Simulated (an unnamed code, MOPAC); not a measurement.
Si18H24 rod of 3 cages, neutral singlet in the gas phase. 

Cartesian coordinates (Å):
```xyz
42

Si     1.3553    -1.3553    -0.2539
Si    -0.0030    -2.7242     1.0986
Si     0.0000     0.0000    -1.6195
Si     2.7242     0.0029     1.0986
Si    -1.3616    -4.0875    -0.2595
Si    -1.3648    -1.3648    -2.9684
Si    -1.3564    -1.3564     2.4585
Si    -1.3553     1.3553    -0.2539
Si     1.3648     1.3648    -2.9684
Si     1.3564     1.3564     2.4584
Si     4.0875     1.3615    -0.2596
Si    -2.7285    -2.7285    -1.6142
Si    -2.7242    -0.0029     1.0986
Si     0.0000     0.0000     3.8267
Si     0.0030     2.7242     1.0986
Si     2.7285     2.7285    -1.6143
Si    -4.0875    -1.3615    -0.2595
Si     1.3616     4.0875    -0.2596
H      2.2199    -2.2199    -1.1427
H      0.8780    -3.5797     1.9803
H      3.5797    -0.8780     1.9803
H     -0.4958    -4.9640    -1.1311
H     -2.2210    -4.9785     0.6037
H     -0.4922    -2.2216    -3.8525
H     -2.2216    -0.4922    -3.8525
H     -2.2371    -2.2370     3.3155
H     -2.2199     2.2199    -1.1427
H      2.2216     0.4921    -3.8525
H      0.4922     2.2216    -3.8525
H      2.2371     2.2371     3.3155
H      4.9786     2.2209     0.6037
H      4.9640     0.4957    -1.1311
H     -3.6020    -3.6020    -2.4860
H     -3.5797     0.8780     1.9803
H     -0.8661     0.8661     4.7087
H      0.8661    -0.8661     4.7087
H     -0.8780     3.5798     1.9803
H      3.6020     3.6020    -2.4861
H     -4.9640    -0.4957    -1.1310
H     -4.9785    -2.2209     0.6037
H      2.2210     4.9785     0.6037
H      0.4957     4.9640    -1.1311
```
Charge 0, spin multiplicity 1.

All levels are single points at this geometry (PBE-D3(BJ)/def2-SVP); Pople sets use spherical d functions. Orbital energies aren't observables, and empty levels follow the basis.

| level | HOMO (eV) | LUMO (eV) | gap (eV) | dipole (D) | vertical IE, Delta-SCF (eV) |
|---|---|---|---|---|---|
| PBE-D3(BJ)/def2-SVP in the unnamed code | -6.16 | -2.07 | 4.09 | 0.05 | 7.68 |
| PBE0-D3(BJ)/def2-SVP in the unnamed code | -7.13 | -1.43 | 5.70 | 0.05 | 8.18 |
| AM1 in MOPAC | -9.69 | -1.68 | 8.01 | 0.05 | – |
| PM3 in MOPAC | -8.44 | -2.60 | 5.84 | 0.06 | – |
| PM6 in MOPAC | -8.57 | -2.15 | 6.42 | 0.16 | – |
| PM7 in MOPAC | -9.53 | -0.68 | 8.84 | 0.03 | – |

The unnamed code is a quantum-chemistry and plane-wave program.
